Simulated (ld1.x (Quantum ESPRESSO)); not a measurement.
**Pseudopotential generation for La: TM, LDA (PZ), fully relativistic.**

ld1.x (Quantum ESPRESSO) 7.5 was run on this input:

```
&input
   title='La', zed=57., rel=2, dft='PZ', iswitch=3,
   config='[Xe] 4f0 5d1 6s1 6p0', rel_dist='average',
   nld=7, rlderiv=4.20, eminld=-4.0, emaxld=5.0, deld=0.02
 /
 &inputp
   pseudotype=2, tm=.true., lloc=-1, rcloc=3.30,
   nlcc=.true., rcore=0.60,
   file_pseudopw='La.UPF', file_wfcaegen='ae.wfc', file_wfcncgen='nc.wfc', file_beta='beta', file_chi='chi'
 /
4
6S  1  0   1.00   0.00  3.85  3.85  0.0
5P  2  1   6.00   0.00  2.45  2.45  0.0
5D  3  2   1.00   0.00  3.15  3.15  0.0
4F  4  3   0.00   0.00  1.20  1.20  0.0
 &test
   configts(1)='4f0 5p6 5d1 6s1 6p0'
 /
```

Command:

```bash
ld1.x < La.in > La.out
```

The program printed (shortened: banner, matrices, multipoles, cross overlaps and the repeated all-electron block are left out):

```
Program LD1 v.7.5
     --------------------------- All-electron run ----------------------------

     La
     dirac relativistic calculation

     atomic number is 57.00
     dft =PZ   lsd =0 sic =0 latt =0  beta=0.20 tr2=1.0E-14
     Exchange-correlation= PZ
                           (   1   1   0   0   0   0   0)
     mesh =1253 r(mesh) = 100.17801 a.u. xmin = -7.00 dx = 0.01250
     1 Ry =  13.60569312 eV, c = 137.03599908

     n l j   nl                  e(Ry)          e(Ha)          e(eV)
     Spin orbit split results
     1 0 0.5 1S 1( 2.00)     -2843.3246     -1421.6623    -38685.4013
     2 0 0.5 2S 1( 2.00)      -452.8968      -226.4484     -6161.9747
     2 1 0.5 2P 1( 2.00)      -427.3405      -213.6703     -5814.2637
     2 1 1.5 2P 1( 4.00)      -397.0148      -198.5074     -5401.6620
     3 0 0.5 3S 1( 2.00)       -97.1813       -48.5906     -1322.2183
     3 1 0.5 3P 1( 2.00)       -86.3864       -43.1932     -1175.3466
     3 1 1.5 3P 1( 4.00)       -80.4791       -40.2396     -1094.9745
     4 0 0.5 4S 1( 2.00)       -19.9476        -9.9738      -271.4012
     4 1 0.5 4P 1( 2.00)       -15.9759        -7.9880      -217.3637
     4 1 1.5 4P 1( 4.00)       -14.7096        -7.3548      -200.1341
     3 2 1.5 3D 1( 4.00)       -61.5020       -30.7510      -836.7777
     3 2 2.5 3D 1( 6.00)       -60.2368       -30.1184      -819.5635
     5 0 0.5 5S 1( 2.00)        -3.3007        -1.6503       -44.9080
     5 1 0.5 5P 1( 2.00)        -2.2136        -1.1068       -30.1175
     5 1 1.5 5P 1( 4.00)        -2.0244        -1.0122       -27.5439
     4 2 1.5 4D 1( 4.00)        -8.1882        -4.0941      -111.4058
     4 2 2.5 4D 1( 6.00)        -7.9685        -3.9843      -108.4171
     4 3 2.5 4F 1( 0.00)        -0.7818        -0.3909       -10.6371
     4 3 3.5 4F 1( 0.00)        -0.7613        -0.3806       -10.3576
     5 2 1.5 5D 1( 0.40)        -0.6479        -0.3240        -8.8156
     5 2 2.5 5D 1( 0.60)        -0.6322        -0.3161        -8.6010
     6 0 0.5 6S 1( 1.00)        -0.6321        -0.3161        -8.6008
     6 1 0.5 6P 1( 0.00)        -0.4237        -0.2119        -5.7650
     6 1 1.5 6P 1( 0.00)        -0.4018        -0.2009        -5.4664
     Averaged results
     1 0     1S 1( 2.00)     -2843.3246     -1421.6623    -38685.4013
     2 0     2S 1( 2.00)      -452.8968      -226.4484     -6161.9747
     2 1     2P 1( 6.00)      -407.1234      -203.5617     -5539.1959
     3 0     3S 1( 2.00)       -97.1813       -48.5906     -1322.2183
     3 1     3P 1( 6.00)       -82.4482       -41.2241     -1121.7652
     4 0     4S 1( 2.00)       -19.9476        -9.9738      -271.4012
     4 1     4P 1( 6.00)       -15.1317        -7.5659      -205.8773
     3 2     3D 1(10.00)       -60.7429       -30.3714      -826.4492
     5 0     5S 1( 2.00)        -3.3007        -1.6503       -44.9080
     5 1     5P 1( 6.00)        -2.0875        -1.0437       -28.4018
     4 2     4D 1(10.00)        -8.0564        -4.0282      -109.6126
     4 3     4F 1( 0.00)        -0.7701        -0.3850       -10.4774
     5 2     5D 1( 1.00)        -0.6385        -0.3192        -8.6868
     6 0     6S 1( 1.00)        -0.6321        -0.3161        -8.6008
     6 1     6P 1( 0.00)        -0.4091        -0.2045        -5.5659

     final scf error:  1.8E-15 reached in  20 iterations

     Etot =  -16981.725321 Ry,   -8490.862660 Ha, -231048.143412 eV

     Ekin =   18170.049977 Ry,    9085.024989 Ha,  247216.124018 eV
     Encl =  -41304.570928 Ry,  -20652.285464 Ha, -561977.316628 eV
     Eh   =    6547.280709 Ry,    3273.640355 Ha,   89080.292118 eV
     Exc  =    -394.485079 Ry,    -197.242539 Ha,   -5367.242920 eV

     normalization and overlap integrals

     s(1S/1S) =  1.000000  <r> =   0.0251  <r2> =    0.0009  r(max) =   0.0161
     s(2S/2S) =  1.000000  <r> =   0.1071  <r2> =    0.0136  r(max) =   0.0914
     s(2P/2P) =  1.000000  <r> =   0.0899  <r2> =    0.0100  r(max) =   0.0694
     s(2P/2P) =  1.000000  <r> =   0.0960  <r2> =    0.0112  r(max) =   0.0748
     s(3S/3S) =  1.000000  <r> =   0.2852  <r2> =    0.0931  r(max) =   0.2610
     s(3P/3P) =  1.000000  <r> =   0.2749  <r2> =    0.0879  r(max) =   0.2483
     s(3P/3P) =  1.000000  <r> =   0.2870  <r2> =    0.0955  r(max) =   0.2578
     s(4S/4S) =  1.000000  <r> =   0.6545  <r2> =    0.4837  r(max) =   0.6108
     s(4P/4P) =  1.000000  <r> =   0.6748  <r2> =    0.5182  r(max) =   0.6184
     s(4P/4P) =  1.000000  <r> =   0.7022  <r2> =    0.5608  r(max) =   0.6421
     s(3D/3D) =  1.000000  <r> =   0.2579  <r2> =    0.0786  r(max) =   0.2085
     s(3D/3D) =  1.000000  <r> =   0.2617  <r2> =    0.0807  r(max) =   0.2111
     s(5S/5S) =  1.000000  <r> =   1.5534  <r2> =    2.7119  r(max) =   1.4112
     s(5P/5P) =  1.000000  <r> =   1.7439  <r2> =    3.4445  r(max) =   1.5403
     s(5P/5P) =  1.000000  <r> =   1.8250  <r2> =    3.7735  r(max) =   1.5991
     s(4D/4D) =  1.000000  <r> =   0.7625  <r2> =    0.6748  r(max) =   0.6666
     s(4D/4D) =  1.000000  <r> =   0.7723  <r2> =    0.6920  r(max) =   0.6750
     s(4F/4F) =  1.000000  <r> =   1.1582  <r2> =    1.7780  r(max) =   0.7460
     s(4F/4F) =  1.000000  <r> =   1.1704  <r2> =    1.8190  r(max) =   0.7460
     s(5D/5D) =  1.000000  <r> =   2.7471  <r2> =    8.8412  r(max) =   2.1857
     s(5D/5D) =  1.000000  <r> =   2.7936  <r2> =    9.1419  r(max) =   2.2132
     s(6S/6S) =  1.000000  <r> =   4.0077  <r2> =   17.9737  r(max) =   3.5589
     s(6P/6P) =  1.000000  <r> =   4.8347  <r2> =   26.1968  r(max) =   4.2928
     s(6P/6P) =  1.000000  <r> =   5.0172  <r2> =   28.1911  r(max) =   4.4569

     ------------------------ End of All-electron run ------------------------

     --------------------- Generating NC pseudopotential ---------------------

      Generating local potential from pseudized AE potential:
      Matching radius rcloc =   3.3000

      Local pseudo, rcloc= 3.261 Estimated cut-off energy=     2.21 Ry

      Computing core charge for nlcc:

       r > 0.60 : true rho core
       r < 0.60 : rho core = a sin(br)/r    a=  60.45  b=   3.29

      Integrated core pseudo-charge :  23.89

     Fully relativistic calculation: |psi|^2

     Wfc 6S LC norm =  0.99996694 SC norm =  0.00003186 missing  0.00000120

     Wfc 5P LC norm =  0.99983808 SC norm =  0.00016192 missing  0.00000001

     Wfc 5P LC norm =  0.99985125 SC norm =  0.00014873 missing  0.00000002

     Wfc 5D LC norm =  0.99993356 SC norm =  0.00006641 missing  0.00000004

     Wfc 5D LC norm =  0.99993577 SC norm =  0.00006334 missing  0.00000088

     Wfc 4F LC norm =  0.99968987 SC norm =  0.00031013 missing  0.00000000

     Wfc 4F LC norm =  0.99969436 SC norm =  0.00030560 missing  0.00000004

      Wfc   6S  rcut= 3.884  Using Troullier-Martins method

      Wfc   5P  rcut= 2.477  Using Troullier-Martins method

      Wfc   5P  rcut= 2.477  Using Troullier-Martins method

      Wfc   5D  rcut= 3.180  Using Troullier-Martins method

      Wfc   5D  rcut= 3.180  Using Troullier-Martins method

      Wfc   4F  rcut= 1.200  Using Troullier-Martins method

      Wfc   4F  rcut= 1.200  Using Troullier-Martins method

     ------------------- End of pseudopotential generation -------------------

     Computing logarithmic derivative in   4.21318
     Computing logarithmic derivative in   4.21318
     Computing the partial wave expansion
     R is outside the sphere for l=    0 j= 0.50
     R is outside the sphere for l=    1 j= 0.50
     R is outside the sphere for l=    1 j= 1.50
     R is outside the sphere for l=    2 j= 1.50
     R is outside the sphere for l=    2 j= 2.50
     R is outside the sphere for l=    3 j= 2.50
     R is outside the sphere for l=    3 j= 3.50

     ---------------------- Testing the pseudopotential ----------------------

     La
     dirac relativistic calculation

     atomic number is 57.00   valence charge is  9.00
     dft =PZ   lsd =0 sic =0 latt =0  beta=0.20 tr2=1.0E-14
     mesh =1253 r(mesh) = 100.17801 xmin = -7.00 dx = 0.01250

     n l  j  nl             e AE (Ry)       e PS (Ry)    De AE-PS (Ry)
     4 3 2.5 4F   1( 0.00)       -0.78181       -0.78166       -0.00016
     4 3 3.5 4F   1( 0.00)       -0.76127       -0.76128        0.00001
     2 1 0.5 5P   1( 2.00)       -2.21359       -2.21359        0.00000
     2 1 1.5 5P   1( 4.00)       -2.02444       -2.02445        0.00000
     3 2 1.5 5D   1( 0.40)       -0.64794       -0.64793       -0.00000
     3 2 2.5 5D   1( 0.60)       -0.63216       -0.63216        0.00000
     1 0 0.5 6S   1( 1.00)       -0.63214       -0.63214        0.00000
     3 1 0.5 6P   1( 0.00)       -0.42372       -0.41999       -0.00373
     3 1 1.5 6P   1( 0.00)       -0.40177       -0.40064       -0.00113

     eps = 7.5E-15  iter =  7

     Etot =  -16981.725321 Ry,   -8490.862660 Ha, -231048.143412 eV
     Etotps =  -101.360288 Ry,     -50.680144 Ha,   -1379.076976 eV

     Ekin =      12.285602 Ry,       6.142801 Ha,     167.154133 eV
     Encl =     -65.883691 Ry,     -32.941846 Ha,    -896.393284 eV
     Ehrt =      26.927306 Ry,      13.463653 Ha,     366.364667 eV
     Ecxc =     -69.720651 Ry,     -34.860325 Ha,    -948.597778 eV
     (Ecc =     -61.625821 Ry,     -30.812910 Ha,    -838.462007 eV)
     Epseu=      -4.968855 Ry,      -2.484427 Ha,     -67.604715 eV

     ---------------------- End of pseudopotential test ----------------------
```

Note: ghost state, extra bound levels that the all-electron valence spectrum of the same l lacks: s at -15.2 eV. A true bound ghost makes a file unfit for plane-wave use.

Generation and configuration tests took about 2.1 s on one core of a shared server CPU.

Transferability test of the new file with ld1.x, input:

```
&input
   title='La', zed=57., rel=2, dft='PZ', iswitch=2,
   config='[Xe] 4f0 5d1 6s1 6p0', rel_dist='average'
 /
 &test
   file_pseudo='La.UPF', nconf=8,
   configts(1)='4f0 5p6 5d1 6s1 6p0',
   configts(2)='4f0 5p6 5d1 6s2 6p0',
   configts(3)='4f0 5p6 5d1 6s0 6p0',
   configts(4)='4f0 5p6 5d0 6s0 6p0',
   configts(5)='4f0 5p6 5d2 6s0 6p0',
   configts(6)='4f0 5p6 5d0 6s2 6p0',
   configts(7)='4f0 5p5 5d1 6s2 6p0',
   configts(8)='4f0 5p6 5d1 6s0 6p2'
 /
```

```bash
ld1.x < La.test.in > La.test.out
```

Pseudopotential blocks of its output, shortened (energy terms left out; the distinct warnings before each block abridged to one line each):

```
     ---------------------- Testing the pseudopotential ----------------------

     n l  j  nl             e AE (Ry)       e PS (Ry)    De AE-PS (Ry)
     4 3 2.5 4F   1( 0.00)       -0.78181       -0.78166       -0.00016
     4 3 3.5 4F   1( 0.00)       -0.76127       -0.76128        0.00001
     2 1 0.5 5P   1( 2.00)       -2.21359       -2.21359        0.00000
     2 1 1.5 5P   1( 4.00)       -2.02444       -2.02445        0.00000
     3 2 1.5 5D   1( 0.40)       -0.64794       -0.64793       -0.00000
     3 2 2.5 5D   1( 0.60)       -0.63216       -0.63216        0.00000
     1 0 0.5 6S   1( 1.00)       -0.63214       -0.63214        0.00000
     3 1 0.5 6P   1( 0.00)       -0.42372       -0.41999       -0.00373
     3 1 1.5 6P   1( 0.00)       -0.40177       -0.40064       -0.00113

     eps = 7.8E-15  iter =  7

     Etot =  -16981.725321 Ry,   -8490.862660 Ha, -231048.143412 eV
     Etotps =  -101.360288 Ry,     -50.680144 Ha,   -1379.076977 eV

     ---------------------- End of pseudopotential test ----------------------

          ---------------------- Testing the pseudopotential ----------------------

     n l  j  nl             e AE (Ry)       e PS (Ry)    De AE-PS (Ry)
     4 3 2.5 4F   1( 0.00)       -0.34825       -0.35129        0.00304
     4 3 3.5 4F   1( 0.00)       -0.32784       -0.33100        0.00317
     2 1 0.5 5P   1( 2.00)       -1.78226       -1.78304        0.00078
     2 1 1.5 5P   1( 4.00)       -1.59395       -1.59451        0.00056
     3 2 1.5 5D   1( 0.40)       -0.24408       -0.24350       -0.00057
     3 2 2.5 5D   1( 0.60)       -0.23017       -0.22958       -0.00059
     1 0 0.5 6S   1( 2.00)       -0.28055       -0.27977       -0.00078
     3 1 0.5 6P   1( 0.00)       -0.11354       -0.11112       -0.00241
     3 1 1.5 6P   1( 0.00)       -0.09994       -0.09906       -0.00087

     eps = 1.1E-15  iter = 12

     Etot =  -16982.178230 Ry,   -8491.089115 Ha, -231054.305556 eV
     Etotps =  -101.812822 Ry,     -50.906411 Ha,   -1385.234010 eV
     dEtot_ae =      -0.452909 Ry
     dEtot_ps =      -0.452534 Ry,   Delta E=      -0.000376 Ry

     ---------------------- End of pseudopotential test ----------------------

          Warning: n=1, l=0 expected 0 nodes, found 1
     ---------------------- Testing the pseudopotential ----------------------

     n l  j  nl             e AE (Ry)       e PS (Ry)    De AE-PS (Ry)
     4 3 2.5 4F   1( 0.00)       -1.28398       -1.26817       -0.01581  !
     4 3 3.5 4F   1( 0.00)       -1.26323       -1.24771       -0.01552  !
     2 1 0.5 5P   1( 2.00)       -2.71003       -2.70277       -0.00726  !
     2 1 1.5 5P   1( 4.00)       -2.51902       -2.51252       -0.00650  !
     3 2 1.5 5D   1( 0.40)       -1.10302       -1.10084       -0.00218
     3 2 2.5 5D   1( 0.60)       -1.08492       -1.08288       -0.00205
     1 0 0.5 6S   1( 0.00)       -1.00567       -1.00567        0.00000
     3 1 0.5 6P   1( 0.00)       -0.75312       -0.74731       -0.00581  !
     3 1 1.5 6P   1( 0.00)       -0.72197       -0.72032       -0.00165

     eps = 6.5E-16  iter =  7

     Etot =  -16980.905811 Ry,   -8490.452905 Ha, -231036.993411 eV
     Etotps =  -100.540723 Ry,     -50.270361 Ha,   -1367.926219 eV
     dEtot_ae =       0.819510 Ry
     dEtot_ps =       0.819566 Ry,   Delta E=      -0.000056 Ry

     ---------------------- End of pseudopotential test ----------------------

          Warning: n=4, l=3 expected 0 nodes, found 1
     ---------------------- Testing the pseudopotential ----------------------

     n l  j  nl             e AE (Ry)       e PS (Ry)    De AE-PS (Ry)
     4 3 2.5 4F   1( 0.00)       -2.04353       -2.02371       -0.01982  !
     4 3 3.5 4F   1( 0.00)       -2.02216       -2.00272       -0.01944  !
     2 1 0.5 5P   1( 2.00)       -3.43754       -3.43262       -0.00492
     2 1 1.5 5P   1( 4.00)       -3.23879       -3.23469       -0.00410
     3 2 1.5 5D   1( 0.00)       -1.73866       -1.73780       -0.00086
     3 2 2.5 5D   1( 0.00)       -1.71650       -1.71578       -0.00072
     1 0 0.5 6S   1( 0.00)       -1.49412       -1.75483        0.26070  !
     3 1 0.5 6P   1( 0.00)       -1.18701       -1.17883       -0.00818  !
     3 1 1.5 6P   1( 0.00)       -1.14369       -1.14289       -0.00080

     eps = 4.2E-16  iter =  9

     Etot =  -16979.502713 Ry,   -8489.751357 Ha, -231017.903295 eV
     Etotps =   -99.139198 Ry,     -49.569599 Ha,   -1348.857500 eV
     dEtot_ae =       2.222608 Ry
     dEtot_ps =       2.221091 Ry,   Delta E=       0.001517 Ry

     ---------------------- End of pseudopotential test ----------------------

          ---------------------- Testing the pseudopotential ----------------------

     n l  j  nl             e AE (Ry)       e PS (Ry)    De AE-PS (Ry)
     4 3 2.5 4F   1( 0.00)       -0.63399       -0.62160       -0.01240  !
     4 3 3.5 4F   1( 0.00)       -0.61374       -0.60158       -0.01216  !
     2 1 0.5 5P   1( 2.00)       -2.07593       -2.06837       -0.00756  !
     2 1 1.5 5P   1( 4.00)       -1.89013       -1.88329       -0.00684  !
     3 2 1.5 5D   1( 0.80)       -0.54999       -0.54814       -0.00185
     3 2 2.5 5D   1( 1.20)       -0.53577       -0.53407       -0.00170
     1 0 0.5 6S   1( 0.00)       -0.56806       -0.56984        0.00178
     3 1 0.5 6P   1( 0.00)       -0.37144       -0.36861       -0.00283
     3 1 1.5 6P   1( 0.00)       -0.35166       -0.35093       -0.00073

     eps = 4.3E-16  iter =  7

     Etot =  -16981.714352 Ry,   -8490.857176 Ha, -231047.994180 eV
     Etotps =  -101.347195 Ry,     -50.673597 Ha,   -1378.898827 eV
     dEtot_ae =       0.010968 Ry
     dEtot_ps =       0.013094 Ry,   Delta E=      -0.002125 Ry

     ---------------------- End of pseudopotential test ----------------------

          ---------------------- Testing the pseudopotential ----------------------

     n l  j  nl             e AE (Ry)       e PS (Ry)    De AE-PS (Ry)
     4 3 2.5 4F   1( 0.00)       -0.94387       -0.96868        0.02481  !
     4 3 3.5 4F   1( 0.00)       -0.92301       -0.94788        0.02487  !
     2 1 0.5 5P   1( 2.00)       -2.36131       -2.37867        0.01736  !
     2 1 1.5 5P   1( 4.00)       -2.16823       -2.18448        0.01625  !
     3 2 1.5 5D   1( 0.00)       -0.75207       -0.76026        0.00819  !
     3 2 2.5 5D   1( 0.00)       -0.73454       -0.74246        0.00793  !
     1 0 0.5 6S   1( 2.00)       -0.69385       -0.69347       -0.00038
     3 1 0.5 6P   1( 0.00)       -0.47069       -0.46839       -0.00230
     3 1 1.5 6P   1( 0.00)       -0.44601       -0.44691        0.00090

     eps = 5.6E-15  iter =  9

     Etot =  -16981.698916 Ry,   -8490.849458 Ha, -231047.784165 eV
     Etotps =  -101.330121 Ry,     -50.665061 Ha,   -1378.666535 eV
     dEtot_ae =       0.026404 Ry
     dEtot_ps =       0.030167 Ry,   Delta E=      -0.003763 Ry

     ---------------------- End of pseudopotential test ----------------------

          BEWARE! Errors in PS-KS equations
     Warning: n=2, l=1 expected 0 nodes, found 1
     Warning: n=3, l=2 expected 0 nodes, found 1
     ---------------------- Testing the pseudopotential ----------------------

     n l  j  nl             e AE (Ry)       e PS (Ry)    De AE-PS (Ry)
     4 3 2.5 4F   1( 0.00)       -1.12098       -1.12098        0.00000
     4 3 3.5 4F   1( 0.00)       -1.09940       -1.09940        0.00000
     2 1 0.5 5P   1( 1.67)       -2.48782       -4.36282        1.87499  !
     2 1 1.5 5P   1( 3.33)       -2.28815       -4.14891        1.86076  !
     3 2 1.5 5D   1( 0.40)       -0.82419       -1.04144        0.21725  !
     3 2 2.5 5D   1( 0.60)       -0.80474       -1.02055        0.21581  !
     1 0 0.5 6S   1( 2.00)       -0.72275       -0.72275        0.00000
     3 1 0.5 6P   1( 0.00)       -0.48823       -0.60229        0.11406  !
     3 1 1.5 6P   1( 0.00)       -0.46162       -0.59610        0.13448  !

     eps = 9.6E-15  iter = 32

     Etot =  -16980.181764 Ry,   -8490.090882 Ha, -231027.142247 eV
     Etotps =   -97.857054 Ry,     -48.928527 Ha,   -1331.413046 eV
     dEtot_ae =       1.543557 Ry
     dEtot_ps =       3.503234 Ry,   Delta E=      -1.959677 Ry

     ---------------------- End of pseudopotential test ----------------------

          ---------------------- Testing the pseudopotential ----------------------

     n l  j  nl             e AE (Ry)       e PS (Ry)    De AE-PS (Ry)
     4 3 2.5 4F   1( 0.00)       -0.50476       -0.48789       -0.01687  !
     4 3 3.5 4F   1( 0.00)       -0.48420       -0.46768       -0.01652  !
     2 1 0.5 5P   1( 2.00)       -1.93606       -1.93046       -0.00560  !
     2 1 1.5 5P   1( 4.00)       -1.74649       -1.74188       -0.00460
     3 2 1.5 5D   1( 0.40)       -0.36870       -0.36914        0.00044
     3 2 2.5 5D   1( 0.60)       -0.35318       -0.35374        0.00056
     1 0 0.5 6S   1( 0.00)       -0.36645       -0.36835        0.00190
     3 1 0.5 6P   1( 0.67)       -0.18315       -0.18143       -0.00172
     3 1 1.5 6P   1( 1.33)       -0.16694       -0.16707        0.00012

     eps = 4.1E-15  iter = 10

     Etot =  -16981.808619 Ry,   -8490.904309 Ha, -231049.276738 eV
     Etotps =  -101.440237 Ry,     -50.720118 Ha,   -1380.164733 eV
     dEtot_ae =      -0.083298 Ry
     dEtot_ps =      -0.079949 Ry,   Delta E=      -0.003349 Ry

     ---------------------- End of pseudopotential test ----------------------
```
